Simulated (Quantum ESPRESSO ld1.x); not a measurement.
Bk3+, configuration [Rn] 5f8. Calculated with ld1.x of Quantum ESPRESSO 7.5: Dirac Kohn-Sham, OLYP, spin-unpolarised, spherical densities, point nucleus; open shells are shared between the two j in proportion to 2j + 1.

Unscreened Slater integrals over Kohn-Sham orbitals (eV). Large and small components are both included.

integral          value
F0(5f7/2,5f7/2)  21.145
F2(5f7/2,5f7/2)  10.461
F4(5f7/2,5f7/2)  6.8118
F6(5f7/2,5f7/2)  4.9938
F0(5f7/2,5f5/2)  21.425
F2(5f7/2,5f5/2)  10.606
F4(5f7/2,5f5/2)  6.9099
G2(5f7/2,5f5/2)  10.591
G4(5f7/2,5f5/2)  6.9018
G6(5f7/2,5f5/2)  5.0618
F0(5f7/2,6p3/2)  16.514
F2(5f7/2,6p3/2)  7.1937
G2(5f7/2,6p3/2)  4.5916
G4(5f7/2,6p3/2)  3.4127
F0(5f7/2,6p1/2)  18.336
G4(5f7/2,6p1/2)  4.6264
F0(5f7/2,6s1/2)  19.538
G3(5f7/2,6s1/2)  6.2073
F0(5f5/2,5f5/2)  21.715
F2(5f5/2,5f5/2)  10.765
F4(5f5/2,5f5/2)  7.0193
F0(5f5/2,6p3/2)  16.631
F2(5f5/2,6p3/2)  7.1278
G2(5f5/2,6p3/2)  4.4017
G4(5f5/2,6p3/2)  3.2942
F0(5f5/2,6p1/2)  18.499
G2(5f5/2,6p1/2)  6.2236
F0(5f5/2,6s1/2)  19.737
G3(5f5/2,6s1/2)  6.1135
F0(6p3/2,6p3/2)  14.541
F2(6p3/2,6p3/2)  7.9778
F0(6p3/2,6p1/2)  15.528
G2(6p3/2,6p1/2)  7.8973
F0(6p3/2,6s1/2)  16.102
G1(6p3/2,6s1/2)  9.3542
F0(6p1/2,6p1/2)  16.858
F0(6p1/2,6s1/2)  17.663
G1(6p1/2,6s1/2)  12.177
F0(6s1/2,6s1/2)  18.631

Time and hardware: the calculation behind this needed 2.1 s of wall time on one thread (processor not recorded).
